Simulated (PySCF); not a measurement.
Method: PBE0-D4/def2-TZVP (PySCF). Gas-phase values, no solvent. One relaxed conformer stands for a flexible species; it need not be the lowest. Delta-SCF ions had no search for a lower state. Excitations are Tamm–Dancoff values on a coarser integration grid. The basis has no diffuse functions, so Rydberg states are missing or too high.

Reference species (SMILES): `C1=CC[N+]C=C1` (not the most basic site) (charge +1, multiplicity 1).

The hole reorganisation energy (four-point) is 1.079 eV, the S1 excitation (TDA) is 2.39 eV and the vertical ionisation energy (Delta-SCF) is 15.37 eV. The S1 oscillator strength comes out as 0.002.

After one change: the hole reorganisation energy (four-point) increases by 0.013 eV; the S1 excitation (TDA) drops by 0.27 eV; the vertical ionisation energy (Delta-SCF) hardly moves; the S1 oscillator strength stays essentially unchanged.

**Question.** Name the change that produced these shifts. The new species is one of these.
(A) `C1=CN=CC[CH+]1` (not the most basic site)
(B) `c1cc[nH+]cc1`
(C) `C1=CN=C[CH+]C1` (not the most basic site)

**Answer.** C, `C1=CN=C[CH+]C1` (not the most basic site)
